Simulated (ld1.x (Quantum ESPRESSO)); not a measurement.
Transferability test, TM potential for iron (Fe)

* Element: Fe (Z = 26)
* Generator: ld1.x (Quantum ESPRESSO) 7.5
* Type: norm-conserving Troullier–Martins (Kleinman–Bylander form)
* Functional: PBE
* Relativity: non-relativistic
* Frozen core: [Ar]
* Valence charge: 8
* Reference configuration: 3d6 4s1 4p0 (charge +1)
* Partial waves: 4s (bound): rc 2.10 bohr; 4p (bound, empty): rc 2.45 bohr; 3d (bound): rc 1.45 bohr
* Local potential: the d channel
* Core correction: a·sin(br)/r model core inside 1.30 bohr

Energies are relative to the spin-unpolarised reference configuration 3d6 4s1 4p0; without spin polarisation the order of configurations can differ from experiment.

```csv
valence configuration,charge,ΔE all-electron (eV),error AE − PS (meV)
3d6 4s2 4p0,0,-8.600,-4.0
3d6 4s0 4p0,+2,15.993,-13
3d5 4s0 4p0,+3,50.431,-238
3d6 4s0 4p2,0,-0.412,-2.2
3d6 4s0 4p1,+1,4.894,-2.3
3d4 4s0 4p0,+4,103.820,-1307
3d7 4s0 4p0,+1,-2.422,-178
```

These tests converged, but a pseudo level misses the all-electron one widely, so the file describes the atom poorly there or has found another state: 3d4 4s0 4p0: empty 4s by 11.3 eV.

Note: ghost states, extra bound levels that the all-electron valence spectrum of the same l lacks: s at -244.5 eV, p at -98.6 eV. A true bound ghost makes a file unfit for plane-wave use.

The calculation behind this took 1.1 s of wall time on one thread (processor not recorded).
